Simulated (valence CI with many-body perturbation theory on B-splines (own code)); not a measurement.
The numbers below are computed, except where a source is named.
# Cm⁸²⁺: magnetic and hyperfine properties of the levels

Level of theory: valence CI with perturbative core correlation (CI+MBPT): four valence electrons over a frozen Dirac-Fock core [Ne], radial functions for each j: 11 s, 11 p, 9 d, 7 f, 5 g, 2 h, 1 i, with the one-electron correlation potential Σ1, the two-electron term Σ2, the three-electron term Σ3, Breit, model QED; selected CI, second order for the rest (own B-spline code, finite nucleus).

No measured spectrum was set against this ion. As an estimate, large intervals hold to a few tenths of a per cent, small ones and those within an open d or f shell to about a per cent.

A/g_I is the dipole constant over the nuclear g factor μ/I (μ in nuclear magnetons, uniformly magnetised nucleus), B/Q the quadrupole constant per barn. Both hold the static response of the core; the bare values leave it out. Large factors of s and p1/2 electrons are usually good to 5 to 10 %; those of open d and f shells near neutrality can be off by tens of per cent, and small factors of p3/2, d and f electrons come from cancelling terms and can be off by a factor of two or in sign, in half-filled shells by more. B is blank for J = 1/2, where it vanishes, and for nearly pure S terms. Energies count from the lowest level. Levels with J = 0 are left out.

Levels are named by their leading jj configuration (3d3/2^4 stands for four electrons in 3d with j = 3/2), which in mixed levels can hold well under half, so a name can repeat and another be missing. Letters in brackets count levels of one name in rising energy.

```
                         Level  E (Ry)      g  A/g_I (MHz)  A/g_I bare  B/Q (MHz/b)  B/Q bare
        (3s^2 3p1/2 3p3/2) J=1   94.34  1.479     -1460000    -1430000       586000    580000
        (3s^2 3p1/2 3p3/2) J=2   95.21  1.143      2540000     2510000      1130000   1120000
        (3s 3p1/2^2 3p3/2) J=2  113.75  1.477      6080000     5980000      1120000   1110000
        (3s 3p1/2^2 3p3/2) J=1  116.07  1.032     -4210000    -4120000       500000    496000
        (3s^2 3p1/2 3d3/2) J=2  116.85  0.750      2420000     2390000       250000    254000
        (3s^2 3p1/2 3d3/2) J=1  122.11  0.904     -2710000    -2660000       246000    246000
        (3s 3p1/2^2 3d3/2) J=1  136.76  0.459     -5420000    -5310000       105000    108000
        (3s 3p1/2^2 3d3/2) J=2  137.56  1.091      5980000     5890000       207000    211000
        (3s^2 3p1/2 3d5/2) J=2  138.77  1.270     -1230000    -1200000       178000    181000
        (3s^2 3p1/2 3d5/2) J=3  139.01  1.089      1510000     1500000       198000    201000
        (3s 3p1/2^2 3d5/2) J=3  158.21  1.319      3950000     3890000       192000    195000
        (3s 3p1/2^2 3d5/2) J=2  159.70  1.032     -3710000    -3630000       157000    160000
            (3s^2 3p3/2^2) J=2  190.39  1.306       553000      549000        40200     39800
    (3s 3p1/2 3p3/2^2) J=2 [a]  206.84  1.509      3430000     3380000       110000    109000
        (3s 3p1/2 3p3/2^2) J=3  208.88  1.298      5400000     5320000        54400     54100
    (3s 3p1/2 3p3/2^2) J=2 [b]  211.01  1.096       875000      869000       -12900    -12500
    (3s 3p1/2 3p3/2^2) J=1 [a]  211.32  1.236      3130000     3080000      -740000   -733000
    (3s 3p1/2 3p3/2^2) J=1 [b]  212.81  1.313      5130000     5050000       675000    668000
        (3s^2 3p3/2 3d3/2) J=3  215.09  1.059       626000      626000      1320000   1320000
        (3s^2 3p3/2 3d3/2) J=1  216.19  1.123       803000      798000      -605000   -601000
        (3s^2 3p3/2 3d3/2) J=2  216.37  1.045      -251000     -236000       -63200    -62600
(3s 3p1/2 3p3/2 3d3/2) J=2 [a]  228.20  1.091      1340000     1330000       -72500    -71800
(3s 3p1/2 3p3/2 3d3/2) J=1 [a]  228.91  1.089      1940000     1920000      -529000   -527000
(3s 3p1/2 3p3/2 3d3/2) J=3 [a]  229.52  1.103      3450000     3400000       476000    474000
         (3p1/2^2 3p3/2^2) J=2  231.14  1.240      2830000     2790000       -58000    -59000
    (3s 3p1/2 3p3/2 3d3/2) J=4  231.32  1.123      4250000     4190000      1260000   1260000
        (3s^2 3p3/2 3d5/2) J=4  232.47  1.227       276000      279000      1410000   1400000
(3s 3p1/2 3p3/2 3d3/2) J=2 [b]  232.59  0.902      2890000     2850000      -414000   -408000
(3s 3p1/2 3p3/2 3d3/2) J=3 [b]  233.58  1.153      3070000     3030000       931000    925000
        (3s^2 3p3/2 3d5/2) J=2  233.59  1.201       165000      170000      -765000   -756000
(3s 3p1/2 3p3/2 3d3/2) J=1 [b]  234.08  1.493      8740000     8590000       408000    405000
(3s 3p1/2 3p3/2 3d3/2) J=3 [c]  234.36  1.006      1100000     1100000      1010000   1010000
(3s 3p1/2 3p3/2 3d3/2) J=1 [c]  234.48  0.902      7550000     7430000       222000    222000
(3s 3p1/2 3p3/2 3d3/2) J=2 [c]  234.77  1.270      1810000     1800000       578000    570000
```

Run time: the run behind this needed 3.8 min on one thread of Arm Neoverse V1. The host was shared with other jobs, which can slow a run.
